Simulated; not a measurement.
Question: The mean radii <r> (bohr) of the occupied orbitals of an atom or ion are listed with their occupations. Calculated with a radial shooting solver on a logarithmic mesh with Libxc functionals: Dirac Kohn-Sham, LDA (Slater exchange, Perdew-Wang correlation), spin-unpolarised, spherical densities, point nucleus.

orbital  occ.      <r>
1s1/2       2  0.01504
2s1/2       2  0.06252
2p1/2       2  0.05104
2p3/2       4  0.06047
3s1/2       2   0.1626
3p1/2       2   0.1533
3p3/2       4   0.1704
3d3/2       4   0.1475
3d5/2       6   0.1527
4s1/2       2   0.3566
4p1/2       2   0.3564
4p3/2       4   0.3919
4d3/2       4   0.3926
4d5/2       6   0.4036
4f5/2       6   0.4044
4f7/2       8   0.4102
5s1/2       2   0.7686
5p1/2       2   0.8101
5p3/2       4   0.8946
5d3/2       4    1.052
5d5/2       6    1.085
6s1/2       2    1.774
6p1/2       1    2.006
6p3/2       2    2.219

Name the element and its charge. Open shells, if any, are shared by 2j + 1.

Answer: Z = 86, radon, charge +3: Rn3+ in [Hg] 6p3. The 1s radius gives Z: for a bare nucleus <r> = (2 gamma + 1)/(2Z) with gamma = sqrt(1 - (Z/c)^2), 0.01487 bohr for Z = 86, and screening makes it slightly larger (0.01504 here). The occupations add up to 83, and the charge is Z minus that.

Cost: the run behind this took 0.28 s of wall time on one thread (processor not recorded).
